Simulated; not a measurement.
Reactions of H4N2Zn (`[NH2][Zn][NH2]`).

Calculated with an electronic-structure code (gas phase, PBE0-D4/def2-TZVP geometries, no zero-point term in ΔE). CBS: MP2 limit from def2 TZ/QZ plus the TZ coupled-cluster correction, frozen cores. This one scheme is used for every species, atoms too. DFT in def2-TZVPP. B3LYP here is the variant with VWN-RPA as its local correlation; programs differ in this. No spin–orbit coupling; open shells (•) take unrestricted orbitals. Scalar relativity is left out up to krypton. One conformer a species, not always the lowest.

```csv
reaction,CCSD(T)/CBS(def2) (kJ/mol)
`[NH2][Zn][NH2]` + silanol → `[NH2][Zn][O][SiH3]` + NH₃,-50
`[NH2][Zn][NH2]` + `OCF` → `[NH2][Zn][O]CF` + NH₃,?
`[NH2][Zn][NH2]` → 4 H• + 2 N• + Zn (atom),2019
`[NH2][Zn][NH2]` + CH₃OH → `C[O][Zn][NH2]` + NH₃,?
`[NH2][Zn][NH2]` + H₂O → `[NH2][Zn][OH]` + NH₃,-23
`[NH2][Zn][NH2]` + fluoromethane → `[NH2][Zn][CH2]F` + NH₃,49
`[NH2][Zn][NH2]` + H₂S → `[NH2][Zn][SH]` + NH₃,-84
`[NH2][Zn][NH2]` + CH₃SH → `C[S][Zn][NH2]` + NH₃,-70
```

(1) Fill in the missing values. (An estimate is asked.)

Largest T1 diagnostic: 0.017, for Zn (atom).

Answers

(1) The program gave: `[NH2][Zn][NH2]` + `OCF` → `[NH2][Zn][O]CF` + NH₃: -40.1 kJ/mol; `[NH2][Zn][NH2]` + CH₃OH → `C[O][Zn][NH2]` + NH₃: -15.1 kJ/mol.

Wall-clock times of runs on species here: PBE0-D4/def2-TZVP vibrational analysis (16 runs), 0.8 s to 2 min each. They ran on 2 to 4 threads of various AMD EPYC, Arm Neoverse and Intel Xeon processors (where recorded), plus one NVIDIA H100 GPU for one of the runs. Some shared hosts and GPUs; development build.
